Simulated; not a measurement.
`C[N]1[AlH][CH]1[SiH3]` + `[NH2][AlH2]` → `[AlH2][NH][SiH3]` + `C[N]1[CH2][AlH]1` at 298.15 K and 1 bar (ligand exchange at the Si–C bond).

Computed with an electronic-structure code on PBE0-D4/def2-TZVP structures; ΔE is electronic, products minus reactants. CCSD(T)/CBS is the MP2 limit (def2-TZVPP, def2-QZVPP) plus CCSD(T) − MP2 in def2-TZVPP, frozen cores. This one scheme is used for every species.

```csv
species,CCSD(T)/CBS energy (Eh),H − E (kJ/mol),S (J/(mol·K))
`C[N]1[AlH][CH]1[SiH3]`,-666.65729,262.0,359.3
`[NH2][AlH2]`,-299.14566,115.0,251.7
`[AlH2][NH][SiH3]`,-589.44550,161.8,314.0
`C[N]1[CH2][AlH]1`,-376.37499,216.4,302.8
```

H − E and S are ideal-gas, rigid-rotor, harmonic terms from PBE0-D4/def2-TZVP, for one conformer and one mirror image of each species. 1 Eh = 2625.50 kJ/mol, R = 8.31446 J/(mol·K).

By hand: ΔE, ΔH, ΔS and ΔG.

ΔE = (-589.44550) + (-376.37499) − (-666.65729) − (-299.14566) = -0.01754 Eh = -46.1 kJ/mol. Δ(H − E) = 161.8 + 216.4 − 262.0 − 115.0 = 1.2, so ΔH = -44.9 kJ/mol. ΔS = 314.0 + 302.8 − 359.3 − 251.7 = 5.8 J/(mol·K). ΔG = -44.9 − 298.15 × (5.8)/1000 = -46.6 kJ/mol.

By hand: the equilibrium constant, and the temperature at which ΔG would vanish if ΔH and ΔS stayed fixed.

log₁₀ K = −ΔG/(RT ln 10) = 8.2. ΔH and −TΔS have one sign here, so there is no such temperature. One of them is within its doubt of zero, so this could turn.

The number of gas molecules stays the same, so ΔS is small and ΔH decides. A doubt of 5 kJ/mol in ΔE shifts log₁₀ K by 0.9 here. Other conformers and mirror images would add mixing entropy, several J/(mol·K) or more a flexible species. These are equilibria of isolated gas molecules and say nothing of rates. Largest T1 diagnostic: 0.015 (customary marks: 0.02 for closed shells, 0.045 for open ones).

Wall-clock times of runs on species here (6 to 13 atoms): PBE0-D4/def2-TZVPP single point (4 runs), 1.5 to 5 s each; PBE0-D4/def2-TZVP relaxation (4 runs), 10 to 39 s each; CCSD(T)/def2-TZVPP single point (4 runs), 8 s to 4.4 min each; PBE0-D4/def2-TZVP vibrational analysis (4 runs), 46 s to 4.5 min each. They ran on 2 to 4 threads of Arm Neoverse V1 or Arm Neoverse V2 (where recorded). Some hosts were shared with other jobs. The program was a development build.
